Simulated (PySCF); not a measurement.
**Substituent effects on chemical shifts**

Parent skeleton `[F:1][SiH2:2][SiH2:3][O:4][SiH3:5]`; one hydrogen on atom 5 is replaced by X. Hydrogens on one atom are averaged.

- shieldings: GIAO PBE0/pcSseg-1
- coordinates at the GFN2-xTB level
- code: PySCF 2.14
- one conformer, no solvent model, no relativistic terms, equivalent nuclei averaged

Chemical shifts δ = σref − σ; CFCl3 for ¹⁹F; ²⁹Si and ¹H against TMS; ¹⁷O vs H2O, all at this level.

Parent (X = H): F1 -266.1, Si2 -1.8, Si3 -37.0, O4 -16.7, Si5 -39.8, H(Si2) 5.66, H(Si3) 5.60, H(Si5) 5.02 ppm. Effects are Δδ = δ(X) − δ(H), positive for deshielding.

Question: Give Δδ (ppm) for X = C2H5, ethynyl, CH2SiH3, CH3, F, CH2F, CHO, CF3, COCH3.

Answer: 
```tsv
X	SMILES	F1	Si2	Si3	O4	Si5	H(Si2)	H(Si3)	H(Si5)
C2H5	CC[SiH2]O[SiH2][SiH2]F	-0.2	+0.6	-1.9	+18.3	+23.9	+0.00	-0.05	-0.10
ethynyl	C#C[SiH2]O[SiH2][SiH2]F	-1.8	+0.5	-0.4	+20.0	-15.0	+0.08	+0.05	+0.02
CH2SiH3	F[SiH2][SiH2]O[SiH2]C[SiH3]	+1.8	-1.1	-1.9	+19.8	+17.6	+0.03	+0.02	+0.12
CH3	C[SiH2]O[SiH2][SiH2]F	-0.3	+0.4	-2.6	+16.8	+20.4	+0.00	+0.00	+0.05
F	F[SiH2]O[SiH2][SiH2]F	+1.9	+0.4	+1.5	+55.1	+10.5	+0.05	+0.11	-0.19
CH2F	FC[SiH2]O[SiH2][SiH2]F	+3.1	-1.8	+4.1	+11.4	+7.8	-0.15	+0.12	+0.00
CHO	O=C[SiH2]O[SiH2][SiH2]F	+31.5	-23.0	+8.8	+7.1	-14.4	+0.10	+0.12	-0.01
CF3	F[SiH2][SiH2]O[SiH2]C(F)(F)F	+1.0	+0.6	+8.6	+10.9	-2.9	+0.12	+0.17	-0.14
COCH3	CC(=O)[SiH2]O[SiH2][SiH2]F	+37.8	-24.7	+7.1	+10.5	-18.4	+0.05	+0.07	-0.02
```

Question: Which position responds most, and to which substituents?

Answer: O4: from +7.1 ppm with CHO to +55.1 ppm with F.

Unscaled 19F shifts against computed CFCl3 carry errors that often reach 10 to 50 ppm. Experimental scales use liquid or dissolved standards, which lie at an offset from isolated H2O (liquid H2O: subtract about 36 ppm).

Timing: 10 timed runs behind this (PBE0/pcSseg-1 NMR shielding; inputs of 12 to 18 atoms) needed 20 to 87 s of wall time each (median 29 s), on one thread of Arm Neoverse N1 or Arm Neoverse V1. The hosts were shared with other jobs, which can slow a run.
